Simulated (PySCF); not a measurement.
Compound: C5H8BF.
Geometry (GFN2-xTB, Å), atoms numbered from 1 in this order:
```
atom  x, y, z in Å
F1     1.6653    1.9355   -1.0138
B2     2.4402    0.9884   -0.5035
C3     1.8606   -0.2759    0.1584
C4     0.5710   -0.6200    0.3272
C5    -0.5983    0.1466   -0.0879
C6    -1.8374    0.0912    0.7785
C7    -1.8326   -0.6054   -0.5352
H8     3.5965    1.1845   -0.5916
H9     2.5878   -0.9837    0.5411
H10    0.3336   -1.5581    0.8211
H11   -0.3939    1.0829   -0.5844
H12   -2.4105    0.9989    0.8859
H13   -1.7957   -0.5072    1.6764
H14   -1.7888   -1.6840   -0.5443
H15   -2.4022   -0.1857   -1.3497
```

The closed-shell ground state was solved at several levels (PySCF, density fitting, gas phase, non-relativistic).

```json
{"level": "PBE0/def2-SVPD", "basis functions": "207", "total energy (Eh)": "-319.4574", "HOMO (eV)": "-7.37", "LUMO (eV)": "-1.55", "gap (eV)": "5.82", "dipole (D)": "2.15"}
{"level": "B3LYP/pcJ-1", "basis functions": "269", "total energy (Eh)": "-320.0691", "HOMO (eV)": "-7.10", "LUMO (eV)": "-1.66", "gap (eV)": "5.44", "dipole (D)": "2.09"}
```

**Question.** What might PBE0/pcSseg-1 (159 basis functions) give for the same quantities?

**Answer.** Total energy -319.6410 Eh, HOMO -7.34 eV, LUMO -1.48 eV, gap 5.86 eV, dipole 2.08 D.

**Question.** Over all these levels, which gives the widest orbital gap and which the narrowest?

**Answer.** PBE0/pcSseg-1 (global hybrid, 25 % exact exchange) has the widest, 5.86 eV, and B3LYP/pcJ-1 (global hybrid, 20 % exact exchange) the narrowest, 5.44 eV. Functional and basis both differ between the two, so the spread mixes both effects.

**Question.** How far do the dipole and the HOMO energy spread over the levels?

**Answer.** The dipole runs from 2.08 to 2.15 D (mean 2.11 D) and the HOMO from -7.37 to -7.10 eV.

One conformer stands for the species.

Wall times with 15 atoms in the input: PBE0/pcSseg-1 NMR shielding, 35 s; TDDFT PBE0/def2-SVPD, 57 s; B3LYP/pcJ-1 indirect spin-spin coupling, 1.9 min. They ran on one thread of Arm Neoverse N1. The times give a sense of scale, and aren't a controlled comparison. The hosts were shared with other jobs.
